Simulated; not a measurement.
All-electron atom: the curium ion Cm2+ in [Rn] 5f8 (the NIST ground configuration). Calculated with a radial shooting solver on a logarithmic mesh with Libxc functionals: Dirac Kohn-Sham, PBE, spin-unpolarised, spherical densities, point nucleus; open shells are shared between the two j in proportion to 2j + 1.

Unscreened Slater integrals over Kohn-Sham orbitals (eV). Large and small components are both included.

F0(5f7/2,5f7/2): 19.288
F2(5f7/2,5f7/2): 9.3550
F4(5f7/2,5f7/2): 6.0346
F6(5f7/2,5f7/2): 4.4045
F0(5f7/2,5f5/2): 19.609
F2(5f7/2,5f5/2): 9.5274
F4(5f7/2,5f5/2): 6.1521
G2(5f7/2,5f5/2): 9.5145
G4(5f7/2,5f5/2): 6.1455
G6(5f7/2,5f5/2): 4.4882
F0(5f7/2,6p3/2): 15.479
F2(5f7/2,6p3/2): 6.8035
G2(5f7/2,6p3/2): 4.6195
G4(5f7/2,6p3/2): 3.3620
F0(5f7/2,6p1/2): 17.212
G4(5f7/2,6p1/2): 4.4419
F0(5f5/2,5f5/2): 19.944
F2(5f5/2,5f5/2): 9.7163
F4(5f5/2,5f5/2): 6.2826
F0(5f5/2,6p3/2): 15.632
F2(5f5/2,6p3/2): 6.7602
G2(5f5/2,6p3/2): 4.4438
G4(5f5/2,6p3/2): 3.2569
F0(5f5/2,6p1/2): 17.422
G2(5f5/2,6p1/2): 6.0950
F0(6p3/2,6p3/2): 13.808
F2(6p3/2,6p3/2): 7.5371
F0(6p3/2,6p1/2): 14.789
G2(6p3/2,6p1/2): 7.5005
F0(6p1/2,6p1/2): 16.118

The calculation behind this took 0.25 s on one thread (processor not recorded).
